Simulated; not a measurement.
Gas-phase electronic energies from the program, PBE0-D4/def2-TZVP geometries. CCSD(T)/CBS is the MP2 limit (def2-TZVPP, def2-QZVPP) plus CCSD(T) − MP2 in def2-TZVPP, frozen cores. DFT in def2-TZVPP. B3LYP here is the variant with VWN-RPA as its local correlation; programs differ in this. Scalar relativity is left out up to krypton. One conformer a species, not always the lowest.

Reaction (formal exchange of groups at a Zn–O bond): `[SiH3]C[O][ZnH]` + `COC=O` → `C[O][ZnH]` + `O=COC[SiH3]`

```tsv
level	ΔE (kJ/mol)	difference from CCSD(T)/CBS
B3LYP-D4	6.1	-1.3
PBE	8.0	0.6
B3LYP	4.2	-3.2
HF/def2-TZVPP	2.1	-5.3
MP2/def2-TZVPP	5.8	-1.6
CCSD/def2-TZVPP	5.6	-1.8
MP2/def2-QZVPP	6.1	-1.3
SCS-MP2/def2-QZVPP	5.1	-2.3
HF/CBS(def2)	2.1	-5.3
CCSD/CBS(def2)	6.3	-1.1
CCSD(T)/CBS	7.4	0
```

Largest T1 diagnostic among the species: 0.017.

In def2-TZVPP, CCSD(T) changes the Hartree–Fock value by +4.6 kJ/mol (the triples alone add +1.1 kJ/mol) and MP2 by +3.6 kJ/mol.

Wall times of runs on species here: PBE0-D4/def2-TZVP vibrational analysis (2 runs), 59 to 68 s each. They ran on 2 threads of AMD EPYC 7R13 (where recorded). Some shared hosts; development build.
